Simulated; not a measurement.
Isomers of CH7BOSi, relaxed with PBE0-D4/def2-TZVP; electronic energies, one conformer each and not always the lowest. Functionals use def2-TZVPP; CBS adds triple-zeta CCSD(T) − MP2 to the MP2 limit of def2-TZVPP and def2-QZVPP.

(1) Order them by energy at frozen-core CCSD(T)/CBS, lowest first. (Best estimate.)
A. `BO[SiH2]C`
B. `BC(O)[SiH3]`
C. `CB(O)[SiH3]`
D. `BOC[SiH3]`
E. `B[SiH2]OC`
F. `BCO[SiH3]`

(2) How do B2PLYP, HF/CBS(def2), ωB97M-V, B3LYP-D4 place them (kJ/mol, against `BO[SiH2]C`)? (An estimate is asked.)

Answers

(1) A (0.0 kJ/mol), C (102.6 kJ/mol), D (199.9 kJ/mol), F (245.3 kJ/mol), E (269.1 kJ/mol), B (331.9 kJ/mol).

(2) Computed: 
```
       isomer  B2PLYP  HF/CBS(def2)  ωB97M-V  B3LYP-D4
  `BOC[SiH3]`   198.2         209.7    196.8     192.6
`CB(O)[SiH3]`   105.8         131.3    102.2     100.7
  `B[SiH2]OC`   270.7         265.5    271.8     265.3
`BC(O)[SiH3]`   336.8         364.3    326.3     328.2
  `BCO[SiH3]`   243.8         238.5    242.1     239.6
```

B3LYP here is the variant with VWN-RPA as its local correlation; programs differ in this.

Wall-clock times of runs on species here (11 atoms): PBE0-D4/def2-TZVPP single point (6 runs), 1.4 to 4.1 s each; CCSD(T)/def2-TZVPP single point (6 runs), 98 s to 7.9 min each. They ran on 2 threads of various AMD EPYC, Arm Neoverse and Intel Xeon processors. The hosts were shared, and the program was a development build.
